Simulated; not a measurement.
Exchange energies: the exact (Fock) value of the Kohn-Sham orbitals and density-functional approximations, as 100 (|E| - |E exact|)/|E exact|, negative where the magnitude is too small. Species: K [Ar] 4s1; H 1s1; Bk4+ [Rn] 5f7; Li [He] 2s1; Rh41+ [He] 2s2. Calculated with a radial shooting solver on a logarithmic mesh with Libxc functionals: non-relativistic Kohn-Sham, exchange-only LDA, spin-polarised, spherical densities, point nucleus. Every spin shell is full or empty, so the densities are truly spherical. Functionals are evaluated on that one density, not self-consistently.

| functional | K | H | Bk4+ | Li | Rh41+ |
|---|---|---|---|---|---|
| exact (hartree) | -32.5582 | -0.294561 | -469.070 | -1.74060 | -36.2317 |
| LDA | -7.47 | -14.03 | -3.50 | -13.51 | -12.38 |
| B88 | +0.01 | -0.46 | +0.05 | -0.10 | -0.08 |
| PBEsol | -3.30 | -5.99 | -1.67 | -5.52 | -5.09 |
| PW91 | -0.08 | -1.34 | +0.03 | -0.76 | -0.57 |
| PW86 | +0.44 | +0.16 | -0.46 | +0.71 | +0.76 |
| SOGGA | -3.34 | -6.21 | -1.68 | -5.70 | -5.23 |
| B86b | +0.09 | -0.69 | -0.03 | -0.17 | -0.03 |
| APBE | +0.58 | -0.07 | +0.20 | +0.51 | +0.65 |
| revTPSS | -0.53 | +0.19 | -0.90 | +0.35 | +0.35 |
| r2SCAN | +0.01 | +0.23 | -0.23 | +0.14 | -0.57 |
| MS2 | +0.02 | +0.31 | -0.69 | +0.63 | +0.54 |
| TASK | -2.98 | +0.23 | -1.69 | -0.70 | -3.50 |

Time and hardware: 5 timed runs behind this needed 0.09 to 0.47 s of wall time each (median 0.11 s), on one thread (processor not recorded).
